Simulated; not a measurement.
Sg V, configuration [Hg] 5f14 6p5.5 6d2 7d0.5 (fractional occupations, a model configuration). Calculated with a radial shooting solver on a logarithmic mesh with Libxc functionals: non-relativistic Kohn-Sham, PBE, spin-polarised, spherical densities, point nucleus; open shells are filled with parallel spins first (spin-orbit coupling, left out, can overturn this in heavy ions); relativity is left out, which matters for an element this heavy.

Normalised radial functions P(r) = r R(r), r in bohr:

r         6s down    5f up  6p down
0.001061   0.0429   0.0000   0.0014
0.001461   0.0565   0.0000   0.0026
0.002029   0.0736   0.0000   0.0049
0.002794   0.0928   0.0000   0.0089
0.003878   0.1132   0.0000   0.0162
0.005341   0.1296   0.0000   0.0283
0.007414   0.1352   0.0001   0.0487
0.01021    0.1184   0.0003   0.0789
0.01406    0.0672   0.0011   0.1199
0.01952   -0.0263   0.0035   0.1665
0.02688   -0.1392   0.0106   0.1957
0.03732   -0.2152   0.0305   0.1693
0.05139   -0.1606   0.0786   0.0501
0.07077    0.0554   0.1805  -0.1428
0.09824    0.2835   0.3619  -0.2708
0.1353     0.2022   0.5788  -0.1283
0.1878    -0.2250   0.6837   0.2411
0.2586    -0.3958   0.4420   0.3490
0.3562     0.1126  -0.2023  -0.0991
0.4944     0.5938  -0.9386  -0.5390
0.6809     0.1058  -1.2311  -0.1783
0.9452    -0.8135  -0.9887   0.6538
1.302     -1.0509  -0.5528   1.0116
1.807     -0.6153  -0.2078   0.7153
2.488     -0.1880  -0.0501   0.2788
3.427     -0.0268  -0.0065   0.0552
4.757     -0.0013  -0.0003   0.0042
6.551     0.0000  0.0000   0.0001
9.095     0.0000  0.0000   0.0000
12.52     0.0000  0.0000   0.0000

6s down: eigenvalue -97.798 eV, 5 radial nodes at r = 0.0180, 0.0661, 0.160, 0.338, 0.706 bohr, <r> = 1.31 bohr, 90 % of the charge inside 1.84 bohr. 5f up: eigenvalue -88.265 eV, 1 radial node at r = 0.327 bohr, <r> = 0.813 bohr, 90 % of the charge inside 1.24 bohr. 6p down: eigenvalue -76.427 eV, 4 radial nodes at r = 0.0562, 0.153, 0.338, 0.732 bohr, <r> = 1.43 bohr, 90 % of the charge inside 2.03 bohr.

Run time: the run behind this needed 0.41 s on one thread (processor not recorded).
